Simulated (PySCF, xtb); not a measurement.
(1Z)-1-fluoro-2-methylbuta-1,3-diene (C5H7F), SMILES C=C/C(C)=C\F. One conformer was computed; it need not be the lowest.

Harmonic wavenumbers (cm⁻¹) from GFN2-xTB (xtb) at its own minimum, in rising order: 111, 188, 203, 275, 305, 377, 451, 594, 669, 794, 822, 891, 988, 1011, 1033, 1041, 1114, 1226, 1303, 1319, 1400, 1412, 1477, 1487, 1669, 1683, 3016, 3027, 3052, 3070, 3084, 3113, 3136.

### Question
What does PBE-D3(BJ)/def2-SVP (PySCF) give at its own minimum? (The exact figures need the calculation; the answer reports its results.)

### Answer
158, 206, 207, 293, 300, 388, 458, 614, 705, 797, 804, 878, 957, 997, 1013, 1019, 1154, 1243, 1269, 1320, 1354, 1392, 1397, 1421, 1630, 1675, 2965, 3037, 3072, 3083, 3106, 3119, 3180. Paired by order, the mean absolute difference is 24 cm⁻¹ and the zero-point energies are 64.8 and 64.6 kcal/mol.
